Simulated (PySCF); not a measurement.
Core levels of SMILES CC(C)C=[Se], C4H8Se

Bonds (- single, = double, # triple, : aromatic): C1-C2 1.531 Å, C2-C3 1.531 Å, C2-C4 1.494 Å, C4=Se5 1.752 Å. C1 carries H6, H7, H8; C2 carries H9; C3 carries H10, H11, H12; C4 carries H13.

Calculated values (PySCF integrals, density fitting): core levels, PBE0/pcJ-1 (dyall-v2z on Se), no solvent, finite nuclei, structure from PBE0-D3(BJ)/def2-SVP.

Spinor energies are not binding energies: they lack relaxation and carry the functional's self-interaction error, while the splittings of deep shells compare well with spectra.

(1) List the spinor energies −ε of Se5 between 25 eV and 9 keV with their spin–orbit splittings (2c X2C, spin–orbit coupling included (SNSO)).

(2) What binding energies does ΔSCF with one localised hole give?

## Answers

(1) 
| shell | −ε (eV) | splitting (eV) |
| --- | --- | --- |
| 2s | 1626.8 |  |
| 2p1/2 | 1457.5 | 41.62 |
| 2p3/2 | 1415.9 |  |
| 3s | 221.37 |  |
| 3p1/2 | 163.10 | 5.97 |
| 3p3/2 | 157.13 |  |
| 3d3/2 | 56.72 | 0.90 |
| 3d5/2 | 55.82 |  |

(2) 
| atom | line | binding energy (eV) | −ε less binding energy (eV) | partner line (eV) |
| --- | --- | --- | --- | --- |
| Se5 | 3d5/2 | 60.70 | -4.89 | 3d3/2 61.61 |

−ε falls short of the binding energy where the functional's self-interaction lifts the orbital by more than relaxation lowers the ion. The partner line adds the orbital splitting. Absolute values are off by a few eV, shifts between compounds are better.

Time and hardware: the PySCF run behind this (13 atoms in its input) needed 1.8 min of wall time on one thread of Arm Neoverse V2, with a peak memory of 1.4 GiB. The host was shared with other jobs.
